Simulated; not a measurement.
Values are calculated unless marked as measured or tabulated.
The thulium ion Tm4+, 65 electrons, occupied as [Xe] 4f10 5d1 (not the ground configuration).

Code: a radial shooting solver on a logarithmic mesh with Libxc functionals. Model: scalar-relativistic Kohn-Sham, PW91, spin-polarised, spherical densities, point nucleus; open shells are filled with parallel spins first (spin-orbit coupling, left out, can overturn this in heavy ions).

Energy parts (hartree):
total: -13564.9422
kinetic: 14747.1630
electron-nucleus: -33191.2513
Hartree: 5163.4182
exchange-correlation: -284.2722

Orbitals (lengths in bohr, moments of r in powers of bohr; r(90%) holds 90 % of the orbital's charge):
| orbital | occ. | eigenvalue (hartree) | <r^2> | <r> | r(90%) |
|---|---|---|---|---|---|
| 1s up | 1 | -2181.466 | 0.0005483 | 0.02001 | 0.0363 |
| 1s down | 1 | -2181.466 | 0.0005483 | 0.02001 | 0.0363 |
| 2s up | 1 | -370.0551 | 0.008515 | 0.08488 | 0.131 |
| 2s down | 1 | -370.0510 | 0.008514 | 0.08487 | 0.131 |
| 2p up | 3 | -326.9925 | 0.006946 | 0.07542 | 0.123 |
| 2p down | 3 | -326.9893 | 0.006945 | 0.07542 | 0.123 |
| 3s up | 1 | -85.15866 | 0.05584 | 0.2210 | 0.324 |
| 3s down | 1 | -85.08349 | 0.05578 | 0.2209 | 0.324 |
| 3p up | 3 | -72.12253 | 0.05630 | 0.2204 | 0.330 |
| 3p down | 3 | -72.04735 | 0.05623 | 0.2203 | 0.329 |
| 3d up | 5 | -56.01948 | 0.04693 | 0.2000 | 0.311 |
| 3d down | 5 | -55.96114 | 0.04685 | 0.1998 | 0.311 |
| 4s up | 1 | -18.78605 | 0.2776 | 0.4959 | 0.712 |
| 4s down | 1 | -18.63359 | 0.2778 | 0.4961 | 0.712 |
| 4p up | 3 | -14.48114 | 0.3139 | 0.5254 | 0.763 |
| 4p down | 3 | -14.33204 | 0.3143 | 0.5257 | 0.764 |
| 4d up | 5 | -8.76391 | 0.3691 | 0.5645 | 0.846 |
| 4d down | 5 | -8.61811 | 0.3703 | 0.5653 | 0.848 |
| 4f up | 7 | -2.45801 | 0.5819 | 0.6822 | 1.13 |
| 4f down | 3 | -2.31957 | 0.5987 | 0.6904 | 1.15 |
| 5s up | 1 | -3.93308 | 1.514 | 1.162 | 1.66 |
| 5s down | 1 | -3.85075 | 1.529 | 1.168 | 1.67 |
| 5p up | 3 | -2.83530 | 1.994 | 1.331 | 1.92 |
| 5p down | 3 | -2.76391 | 2.021 | 1.339 | 1.94 |
| 5d up | 1 | -1.51607 | 3.634 | 1.784 | 2.65 |
| 5d down | 0 | -1.46334 | 3.729 | 1.807 | 2.70 |
| 6s up | 0 | -1.31055 | 7.755 | 2.642 | 3.73 |
| 6s down | 0 | -1.27569 | 7.699 | 2.636 | 3.69 |
| 6p up | 0 | -1.03568 | 10.46 | 3.071 | 4.31 |

The highest occupied level is 5d up at -41.254 eV. Spin moment in Bohr magnetons: 5. Summed over all electrons, <r^2> = 31.70 bohr^2, which gives a Langevin (diamagnetic) susceptibility term of -25.1 x 10^-6 cm^3/mol.

Run time: the calculation behind this took 0.26 s of wall time on one thread (processor not recorded).
